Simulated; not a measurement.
RuCp(CO)2 (C7H5O2Ru). Total charge 0; quartet. Geometry PBE-D4/def2-SVP; atoms count from 1.

```tsv
atom	x (Å)	y (Å)	z (Å)
Ru1	0.839	0.386	-0.384
C2	-0.856	-1.443	-0.264
C3	-1.549	-0.236	-0.613
C4	-1.477	0.671	0.497
C5	-0.649	0.072	1.487
C6	-0.263	-1.242	1.013
H7	-0.746	-2.331	-0.898
H8	-2.094	-0.059	-1.550
H9	-1.922	1.672	0.543
H10	-0.388	0.507	2.460
H11	0.342	-1.972	1.567
C12	2.211	-0.571	-1.310
O13	3.183	-0.897	-1.875
C14	1.394	2.215	-0.297
O15	1.975	3.228	-0.376
```

In the def2 sets Ru takes a core potential; there is no spin–orbit coupling. At PBE0-D4/def2-TZVP a doublet of charge 0 lies 2.43 eV below the quartet, each at its own geometry.

(1) Estimate the Mulliken populations from the PBE0/def2-TZVP orbitals of the program.

(2) Where does the spin sit?

(3) And the Mayer bond orders between bonded heavy atoms (over 0.3)?

Answers

(1) 
| atom | charge (e) | spin (α − β) | d electrons |
| --- | --- | --- | --- |
| Ru1 | 0.47 | 2.13 | 6.62 |
| C2 | -0.19 | 0.11 | – |
| C3 | -0.10 | 0.10 | – |
| C4 | -0.19 | 0.11 | – |
| C5 | -0.16 | 0.08 | – |
| C6 | -0.16 | 0.08 | – |
| H7 | 0.15 | -0.01 | – |
| H8 | 0.14 | -0.01 | – |
| H9 | 0.15 | -0.01 | – |
| H10 | 0.14 | -0.01 | – |
| H11 | 0.14 | -0.01 | – |
| C12 | -0.07 | 0.11 | – |
| O13 | -0.13 | 0.09 | – |
| C14 | -0.07 | 0.12 | – |
| O15 | -0.13 | 0.09 | – |
Mulliken values and Mayer orders depend strongly on the basis.

(2) Summed by element: Ru 2.13, C 0.72, H -0.03, O 0.19, of 3 unpaired in all. Largest on single atoms: Ru1 2.13, C14 0.12, C12 0.11.

(3) Ru1–C3 0.32 (2.48 Å); Ru1–C5 0.33 (2.41 Å); Ru1–C6 0.33 (2.41 Å); Ru1–C12 1.14 (1.91 Å); Ru1–C14 1.14 (1.91 Å); C2–C3 1.26 (1.44 Å); C2–C6 1.31 (1.42 Å); C3–C4 1.26 (1.44 Å); C4–C5 1.31 (1.42 Å); C5–C6 1.19 (1.45 Å); C12–O13 2.20 (1.17 Å); C14–O15 2.20 (1.17 Å).
